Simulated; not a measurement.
**One elementary step**

Start structure (Si$_{5}$NH$_{13}$Cl$_{2}$, singlet), relaxed at PBE0-D4/def2-TZVP:

```
21
angstrom
Si -0.0625 -1.1172 2.3084
Cl 2.1240 -0.6622 2.4447
Cl -2.2761 -1.2845 2.0222
H 0.5226 1.1329 1.7344
N -0.2045 0.5113 1.3805
Si 0.0002 0.3032 -0.4599
Si -0.2241 2.4646 -1.3361
Si -1.6898 -1.0762 -1.3092
Si 2.1349 -0.5273 -0.9436
H -0.2066 -1.0874 3.7709
H 0.1844 -2.2795 1.4399
H -1.1276 0.8981 1.5770
H -0.0657 2.3970 -2.8110
H 0.8177 3.3582 -0.7608
H -1.5652 3.0157 -1.0010
H -1.4251 -1.0087 -2.7767
H -3.0361 -0.5161 -1.0449
H -1.5596 -2.4804 -0.8608
H 2.1417 -0.4952 -2.4360
H 2.3204 -1.9243 -0.4920
H 3.1972 0.3784 -0.4462
```

The step: Si₄NH₁₁ ([NH2][Si]([SiH3])([SiH3])[SiH3]) + SiH₂Cl₂ ([Cl][SiH2][Cl]) → Si₅NH₁₂Cl ([SiH3][Si]([SiH3])([SiH3])[NH][SiH2][Cl]) + HCl; bonds formed: Cl2–H4; dative contacts that become bonds: Si1–N5; bonds broken: Si1–Cl2, H4–N5. Program: an electronic-structure code. Basis: def2-TZVPP and def2-QZVPP. Cores are frozen in the correlated methods. Extrapolation: Hartree–Fock as exp(−7.88 √X), correlation as X^−2.97. Energies below are by CCSD(T) at an estimated basis limit (MP2 extrapolated from triple and quadruple zeta, plus CCSD(T) − MP2 in triple zeta).

Problem. What are the electronic barrier and the energy of the step, from the start structure to the end structure? (An estimate is asked for; the value comes from the calculation.)

Solution. By the calculation: Barrier 0.437 eV; step energy 0.181 eV (uphill); reverse barrier, their difference, 0.257 eV. Barrier and step energy count from the start structure, the reverse barrier from the end structure.

The saddle point: One imaginary mode of 158i cm⁻¹.
| pair | start (Å) | saddle (Å) | end (Å) |
| --- | --- | --- | --- |
| Si1–N5 | 1.88 | 1.80 | 1.73 |
| Cl2–H4 | 2.51 | 1.66 | 1.32 |
| Si1–Cl2 | 2.24 | 3.14 | 3.92 |
| H4–N5 | 1.02 | 1.18 | 1.85 |

Zero-point energy (harmonic, PBE0-D4): ZPE is 3.450 eV at the start and 3.301 eV at the saddle, so the barrier goes from 0.437 to 0.289 eV.

T1 diagnostic: at most 0.013.

The step is the kind of exchange with an N–H group that builds nitride films in atomic layer and chemical vapour deposition. Here a small cluster stands in for the surface site.

Labels in which every atom is bracketed show which atoms are joined, not bond orders.

For scale, one of the runs: CCSD(T)/def2-TZVPP, 507 basis functions, launched by `dft run in.yaml --threads 5 --pin off --events-out ev --progress --plain --max-ram 66560MiB --backend cuda --devices 0, --max-vram 37GiB`. Hardware: 5 CPU threads of an AMD EPYC 7R13 and a share of one NVIDIA H100, shared host. Wall time 55 s; peak host memory 1.2 GiB.
